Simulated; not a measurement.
Isoelectronic series with 5 electrons, all held in the configuration [He] 2s2 2p1, which need not be the ground one along the series. Calculated with a radial shooting solver on a logarithmic mesh with Libxc functionals: Dirac Kohn-Sham, PBE, spin-unpolarised, spherical densities, point nucleus; open shells fill j = l - 1/2 first. Total energies (hartree) and orbital eigenvalues (hartree) (* marks an orbital that is empty in some or all of the ions):

\begin{tabular}{lrrrrrrr}
ion & E (hartree) & 3p1/2* & 3s1/2* & 2p3/2* & 2p1/2 & 2s1/2 & 1s1/2 \\ \hline
Ba51+ & -4383.0106 & -156.3511 & -158.3743 & -347.7005 & -363.7162 & -369.9776 & -1550.637 \\
Ce53+ & -4724.0745 & -169.1851 & -171.3068 & -374.9229 & -393.5909 & -400.1619 & -1672.236 \\
Nd55+ & -5080.1005 & -182.5977 & -184.8207 & -403.2001 & -424.8582 & -431.7488 & -1799.148 \\
Sm57+ & -5451.4544 & -196.6014 & -198.9287 & -432.5365 & -457.5552 & -464.7764 & -1931.494 \\
Gd59+ & -5838.5299 & -211.2096 & -213.6444 & -462.9367 & -491.7222 & -499.2857 & -2069.404 \\
Dy61+ & -6241.7513 & -226.4368 & -228.9826 & -494.4055 & -527.4024 & -535.3209 & -2213.019 \\
Er63+ & -6661.5760 & -242.2986 & -244.9592 & -526.9479 & -564.6426 & -572.9299 & -2362.491 \\
Yb65+ & -7098.4977 & -258.8117 & -261.5910 & -560.5692 & -603.4933 & -612.1643 & -2517.982 \\
Hf67+ & -7553.0505 & -275.9942 & -278.8966 & -595.2747 & -644.0092 & -653.0800 & -2679.670 \\
W69+ & -8025.8124 & -293.8655 & -296.8957 & -631.0701 & -686.2495 & -695.7375 & -2847.747 \\
Os71+ & -8517.4107 & -312.4467 & -315.6099 & -667.9610 & -730.2785 & -740.2028 & -3022.418 \\
Pt73+ & -9028.5269 & -331.7607 & -335.0623 & -705.9535 & -776.1661 & -786.5474 & -3203.909 \\
Hg75+ & -9559.9036 & -351.8322 & -355.2781 & -745.0539 & -823.9887 & -834.8495 & -3392.466 \\
Pb77+ & -10112.3509 & -372.6880 & -376.2849 & -785.2683 & -873.8293 & -885.1944 & -3588.354 \\
Po79+ & -10686.7560 & -394.3576 & -398.1124 & -826.6036 & -925.7793 & -937.6756 & -3791.866 \\
Rn81+ & -11284.0922 & -416.8730 & -420.7935 & -869.0663 & -979.9388 & -992.3960 & -4003.322 \\
Ra83+ & -11905.4313 & -440.2692 & -444.3639 & -912.6635 & -1036.418 & -1049.469 & -4223.074 \\
Th85+ & -12551.9568 & -464.5849 & -468.8632 & -957.4024 & -1095.339 & -1109.019 & -4451.510 \\
U87+ & -13224.9811 & -489.8627 & -494.3347 & -1003.290 & -1156.836 & -1171.187 & -4689.060 \\
\end{tabular}

Run times: 19 timed runs behind this needed 0.03 to 0.04 s of wall time each (median 0.03 s), on one thread (processor not recorded).
